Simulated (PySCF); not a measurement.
C₃H₈, charge +1, doublet, at a GFN2-xTB geometry (a state made from the parent by changing its charge; the spin is typed, not shown lowest); PBE0/6-31G*, IEF-PCM(acetonitrile) (PySCF).

Here is a job for PySCF.
```python
from pyscf import gto, scf, dft, solvent

mol = gto.M(
    atom='''
C     1.15888550    0.51160048   -0.29075756
C     0.10403920   -0.51092838   -0.05252798
C    -1.25400940   -0.04445438    0.33878433
H     2.02955914    0.08766597   -0.78897717
H     0.77635466    1.38402334   -0.83073748
H     1.53121428    0.94714534    0.64991049
H     0.48888334   -1.26694676    0.66830614
H     0.01350709   -1.20025345   -0.92195625
H    -1.87211178   -0.86087765    0.70948414
H    -1.21786763    0.78421241    1.05365139
H    -1.80303083    0.38772453   -0.51267400
''',
    basis='6-31g*',
    charge=1,
    spin=1,
    verbose=4,
)

mf = dft.UKS(mol)
mf.xc = 'pbe0'
mf = mf.PCM()
mf.with_solvent.method = 'IEF-PCM'
mf.with_solvent.eps = 35.688
mf.with_solvent.lebedev_order = 41
mf.kernel()
```

It wrote (shortened):

```
PySCF version 2.14.0

[INPUT] verbose = 4
[INPUT] num. atoms = 11
[INPUT] num. electrons = 25
[INPUT] charge = 1
[INPUT] spin (= nelec alpha-beta = 2S) = 1
[INPUT] symmetry False subgroup None
[INPUT] Mole.unit = angstrom
[INPUT] Symbol           X                Y                Z      unit          X                Y                Z       unit  Magmom
[INPUT]  1 C      1.158885500000   0.511600480000  -0.290757560000 AA    2.189976204730   0.966784792396  -0.549452157047 Bohr   0.0
[INPUT]  2 C      0.104039200000  -0.510928380000  -0.052527980000 AA    0.196605594219  -0.965514707468  -0.099263496077 Bohr   0.0
[INPUT]  3 C     -1.254009400000  -0.044454380000   0.338784330000 AA   -2.369734323630  -0.084006603237   0.640209598994 Bohr   0.0
[INPUT]  4 H      2.029559140000   0.087665970000  -0.788977170000 AA    3.835310928208   0.165664673744  -1.490950769834 Bohr   0.0
[INPUT]  5 H      0.776354660000   1.384023340000  -0.830737480000 AA    1.467097682930   2.615425062606  -1.569866318611 Bohr   0.0
[INPUT]  6 H      1.531214280000   0.947145340000   0.649910490000 AA    2.893575627223   1.789845292758   1.228152831582 Bohr   0.0
[INPUT]  7 H      0.488883340000  -1.266946760000   0.668306140000 AA    0.923855619463  -2.394182390805   1.262915571965 Bohr   0.0
[INPUT]  8 H      0.013507090000  -1.200253450000  -0.921956250000 AA    0.025524700840  -2.268150300564  -1.742244811331 Bohr   0.0
[INPUT]  9 H     -1.872111780000  -0.860877650000   0.709484140000 AA   -3.537778538772  -1.626822985259   1.340730714323 Bohr   0.0
[INPUT] 10 H     -1.217867630000   0.784212410000   1.053651390000 AA   -2.301436276673   1.481946678385   1.991112557867 Bohr   0.0
[INPUT] 11 H     -1.803030830000   0.387724530000  -0.512674000000 AA   -3.407234462847   0.732693173476  -0.968813451185 Bohr   0.0

nuclear repulsion = 83.1096473843389
number of shells = 34
number of NR pGTOs = 113
number of NR cGTOs = 58
basis = 6-31g*
ecp = {}

******** <class 'pyscf.solvent._attach_solvent.PCMUKS'> ********
method = PCMUKS
initial guess = minao
damping factor = 0
level_shift factor = 0
DIIS = <class 'pyscf.scf.diis.CDIIS'>
diis_start_cycle = 1
diis_space = 8
diis_damp = 0
SCF conv_tol = 1e-09
SCF conv_tol_grad = None
SCF max_cycles = 50
direct_scf = True
direct_scf_tol = 1e-13
number electrons alpha = 13  beta = 12
XC library pyscf.dft.libxc version 7.1.2
    S. Lehtola, C. Steigemann, M. J. T. Oliveira, and M. A. L. Marques,  SoftwareX 7, 1–5 (2018)
XC functionals = pbe0
    C. Adamo and V. Barone,  J. Chem. Phys. 110, 6158 (1999)
    M. Ernzerhof and G. E. Scuseria,  J. Chem. Phys. 110, 5029 (1999)
radial grids:
    Treutler-Ahlrichs [JCP 102, 346 (1995); DOI:10.1063/1.469408] (M4) radial grids

becke partition: Becke, JCP 88, 2547 (1988); DOI:10.1063/1.454033
pruning grids: <function nwchem_prune>
grids dens level: 3
symmetrized grids: False
atomic radii adjust function: <function treutler_atomic_radii_adjust>
small_rho_cutoff = 0
******** <class 'pyscf.solvent.pcm.PCM'> (In testing) ********

WARN: PCM is an experimental feature. It is still in testing.
Features and APIs may be changed in the future.

lebedev_order = 41 (590 grids per sphere)
eps = 35.688
frozen = False
Set gradient conv threshold to 3.16228e-05
tot grids = 120824
PCM E_diel = -0.00026919793401072
Solvent Energy = -0.00026919793401072
init E= -118.988233809893

PCM E_diel = -0.101351965583356
Solvent Energy = -0.101351965583356
cycle= 1 E= -118.662888491587  delta_E= 0.325  |g|= 0.158  |ddm|=  1.8
PCM E_diel = -0.0991206022613596
Solvent Energy = -0.0991206022613596
cycle= 2 E= -118.665807961282  delta_E= -0.00292  |g|= 0.145  |ddm|= 0.238
PCM E_diel = -0.100083549647594
Solvent Energy = -0.100083549647594
cycle= 3 E= -118.676481026218  delta_E= -0.0107  |g|= 0.0251  |ddm|= 0.121
PCM E_diel = -0.0997745941542423
Solvent Energy = -0.0997745941542423
cycle= 4 E= -118.676759391102  delta_E= -0.000278  |g|= 0.00934  |ddm|= 0.0232
PCM E_diel = -0.0999381907525435
Solvent Energy = -0.0999381907525435
cycle= 5 E= -118.676810898945  delta_E= -5.15e-05  |g|= 0.0023  |ddm|= 0.00916
PCM E_diel = -0.0999210279375531
Solvent Energy = -0.0999210279375531
cycle= 6 E= -118.676815627164  delta_E= -4.73e-06  |g|= 0.000505  |ddm|= 0.00343
PCM E_diel = -0.0999259580973366
Solvent Energy = -0.0999259580973366
cycle= 7 E= -118.676816138645  delta_E= -5.11e-07  |g|= 0.000135  |ddm|= 0.00131
PCM E_diel = -0.0999263940804928
Solvent Energy = -0.0999263940804928
cycle= 8 E= -118.676816231329  delta_E= -9.27e-08  |g|= 6.39e-05  |ddm|= 0.000592
PCM E_diel = -0.099925547053344
Solvent Energy = -0.099925547053344
cycle= 9 E= -118.676816260863  delta_E= -2.95e-08  |g|= 3.17e-05  |ddm|= 0.000372
PCM E_diel = -0.0999249959566122
Solvent Energy = -0.0999249959566122
cycle= 10 E= -118.676816270943  delta_E= -1.01e-08  |g|= 8.6e-06  |ddm|= 0.000308
PCM E_diel = -0.0999248064376149
Solvent Energy = -0.0999248064376149
cycle= 11 E= -118.676816271423  delta_E= -4.8e-10  |g|= 2.42e-06  |ddm|= 7.23e-05
PCM E_diel = -0.0999247982556598
Solvent Energy = -0.0999247982556598
Extra cycle  E= -118.676816271428  delta_E= -5.51e-12  |g|= 2.37e-06  |ddm|= 5.22e-06
converged SCF energy = -118.676816271428  <S^2> = 0.75280577  2S+1 = 2.0028038
```
